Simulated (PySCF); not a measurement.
The aim was a calculation of H2BFO2 (SMILES OB(O)F), singlet, at a GFN2-xTB geometry with PBE0/6-31G* (PySCF).

Here is a job for PySCF.
```python
from pyscf import gto, scf, dft

mol = gto.Mole()
mol.atom = '''
    B    -0.051595   -0.005556    0.010717
    F     1.269740    0.136724   -0.263732
    O    -0.417608   -0.736012    1.064566
    H     0.299629   -1.120068    1.568313
    O    -0.943826    0.589415   -0.781790
    H    -0.577850    1.090110   -1.510525
'''
mol.basis = '6-31g*'
mol.charge = 0
mol.spin = 0
mol.verbose = 4
mol.build()

mf = dft.RKS(mol)
mf = mf.define_xc_('0.25*HF + 0.75*PBE, PBE', xctype='GGA')
mf.kernel()
```

Output, abridged:

```
PySCF version 2.14.0

[INPUT] verbose = 4
[INPUT] num. atoms = 6
[INPUT] num. electrons = 32
[INPUT] charge = 0
[INPUT] spin (= nelec alpha-beta = 2S) = 0
[INPUT] symmetry False subgroup None
[INPUT] Mole.unit = angstrom
[INPUT] Symbol           X                Y                Z      unit          X                Y                Z       unit  Magmom
[INPUT]  1 B     -0.051595000000  -0.005556000000   0.010717000000 AA   -0.097500419397  -0.010499318348   0.020252194877 Bohr   0.0
[INPUT]  2 F      1.269740000000   0.136724000000  -0.263732000000 AA    2.399460849405   0.258370914655  -0.498381250284 Bohr   0.0
[INPUT]  3 O     -0.417608000000  -0.736012000000   1.064566000000 AA   -0.789164747427  -1.390861104393   2.011738181524 Bohr   0.0
[INPUT]  4 H      0.299629000000  -1.120068000000   1.568313000000 AA    0.566216748977  -2.116621760889   2.963682047595 Bohr   0.0
[INPUT]  5 O     -0.943826000000   0.589415000000  -0.781790000000 AA   -1.783572649244   1.113832923711  -1.477368986924 Bohr   0.0
[INPUT]  6 H     -0.577850000000   1.090110000000  -1.510525000000 AA   -1.091978241080   2.060009345650  -2.854478554309 Bohr   0.0

nuclear repulsion = 114.995453478427
number of shells = 28
number of NR pGTOs = 116
number of NR cGTOs = 60
basis = 6-31g*
ecp = {}

******** <class 'pyscf.dft.rks.RKS'> ********
method = RKS
initial guess = minao
damping factor = 0
level_shift factor = 0
DIIS = <class 'pyscf.scf.diis.CDIIS'>
diis_start_cycle = 1
diis_space = 8
diis_damp = 0
SCF conv_tol = 1e-09
SCF conv_tol_grad = None
SCF max_cycles = 50
direct_scf = True
direct_scf_tol = 1e-13
XC library pyscf.dft.libxc version 7.1.2
    S. Lehtola, C. Steigemann, M. J. T. Oliveira, and M. A. L. Marques,  SoftwareX 7, 1–5 (2018)
XC functionals = LDA,VWN
    P. A. M. Dirac,  Math. Proc. Cambridge Philos. Soc. 26, 376 (1930)
    F. Bloch,  Z. Phys. 57, 545 (1929)
    S. H. Vosko, L. Wilk, and M. Nusair,  Can. J. Phys. 58, 1200 (1980)
radial grids:
    Treutler-Ahlrichs [JCP 102, 346 (1995); DOI:10.1063/1.469408] (M4) radial grids

becke partition: Becke, JCP 88, 2547 (1988); DOI:10.1063/1.454033
pruning grids: <function nwchem_prune>
grids dens level: 3
symmetrized grids: False
atomic radii adjust function: <function treutler_atomic_radii_adjust>
small_rho_cutoff = 0
Set gradient conv threshold to 3.16228e-05
Initial guess from minao.
tot grids = 76088
init E= -268.896955155295
  HOMO = -0.248185504478979  LUMO = 0.0853508636981588  gap/eV = 9.07599
cycle= 1 E= -268.393948368667  delta_E= 0.503  |g|= 0.461  |ddm|= 2.42
  HOMO = -0.0928645048251053  LUMO = 0.108278048613742  gap/eV = 5.47337
cycle= 2 E= -268.27953550138  delta_E= 0.114  |g|= 0.921  |ddm|= 0.966
  HOMO = -0.179057823005413  LUMO = 0.0898926233956772  gap/eV = 7.31851
cycle= 3 E= -268.434495444502  delta_E= -0.155  |g|= 0.0947  |ddm|= 0.651
  HOMO = -0.178343994637737  LUMO = 0.0926040973395938  gap/eV = 7.37287
cycle= 4 E= -268.435951703265  delta_E= -0.00146  |g|= 0.0394  |ddm|= 0.0909
  HOMO = -0.176841646294215  LUMO = 0.0935317059780965  gap/eV = 7.35723
cycle= 5 E= -268.436162783316  delta_E= -0.000211  |g|= 0.0103  |ddm|= 0.0269
  HOMO = -0.176736402863467  LUMO = 0.0934620033865277  gap/eV = 7.35247
cycle= 6 E= -268.436182275746  delta_E= -1.95e-05  |g|= 0.00172  |ddm|= 0.0077
  HOMO = -0.176941552547566  LUMO = 0.0933345478893419  gap/eV = 7.35459
cycle= 7 E= -268.436182890239  delta_E= -6.14e-07  |g|= 0.000251  |ddm|= 0.00131
  HOMO = -0.176956199901956  LUMO = 0.0933245701452505  gap/eV = 7.35471
cycle= 8 E= -268.436182904647  delta_E= -1.44e-08  |g|= 1.48e-05  |ddm|= 0.000243
  HOMO = -0.176957764308847  LUMO = 0.0933238754263392  gap/eV = 7.35474
cycle= 9 E= -268.436182904695  delta_E= -4.77e-11  |g|= 1.24e-06  |ddm|= 1.53e-05
  HOMO = -0.176957868993142  LUMO = 0.093323873753171  gap/eV = 7.35474
Extra cycle  E= -268.436182904693  delta_E= 1.59e-12  |g|= 1.58e-06  |ddm|= 1.93e-06
converged SCF energy = -268.436182904693
```

Task: What went wrong, and how is it mended?

Result: The hybrid was given through define_xc_ with an HF term. The run ends without an error, but the exact-exchange term is dropped: -268.43618 Eh against -276.20562 Eh for the correct input. Mend: mf.xc = 'pbe0'.
```diff
 mf = dft.RKS(mol)
-mf = mf.define_xc_('0.25*HF + 0.75*PBE, PBE', xctype='GGA')
+mf.xc = 'pbe0'
 mf.kernel()
```
